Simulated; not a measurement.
Ni IV, 25 electrons, occupied as [Ar] 3d6.5 4f0.5 (fractional occupations, a model configuration). Calculated with a radial shooting solver on a logarithmic mesh with Libxc functionals: scalar-relativistic Kohn-Sham, PBEsol, spin-polarised, spherical densities, point nucleus; open shells are filled with parallel spins first.

Radial electron density D(r) = 4 pi r^2 rho(r):

r (bohr),D(r) (e/bohr),spin D(r)
0.00207,0.8159,-0.0000518
0.002761,1.379,-0.0000875
0.003683,2.302,-0.000146
0.004873,3.726,-0.000236
0.006499,5.978,-0.000378
0.008668,9.306,-0.000586
0.01156,13.92,-0.000873
0.01542,19.73,-0.00123
0.02057,26.08,-0.00163
0.02721,31.37,-0.00196
0.03629,33.96,-0.00214
0.04841,32.48,-0.00191
0.06456,28.55,0.000135
0.08611,26.95,0.0109
0.1148,31.31,0.0558
0.1532,37.65,0.204
0.2027,36.46,0.577
0.2703,25.58,1.35
0.3605,16.52,2.52
0.4809,17.63,3.68
0.6414,20.09,4.02
0.8554,15.11,3.22
1.132,7.300,1.89
1.51,2.248,0.758
2.013,0.4780,0.209
2.685,0.1187,0.0870
3.582,0.1206,0.119
4.777,0.1268,0.127
6.321,0.06087,0.0609
8.43,0.01076,0.0108
11.24,0.0005041,0.000504

D(r) has 4 maxima, at r = 0.0378, 0.171, 0.621, 4.27 bohr, and minima at 0.0814, 0.397, 3.00 bohr, inside which lie 2.10, 10.78, 24.56 electrons.

Cost: the calculation behind this needed 0.19 s of wall time on one thread (processor not recorded).
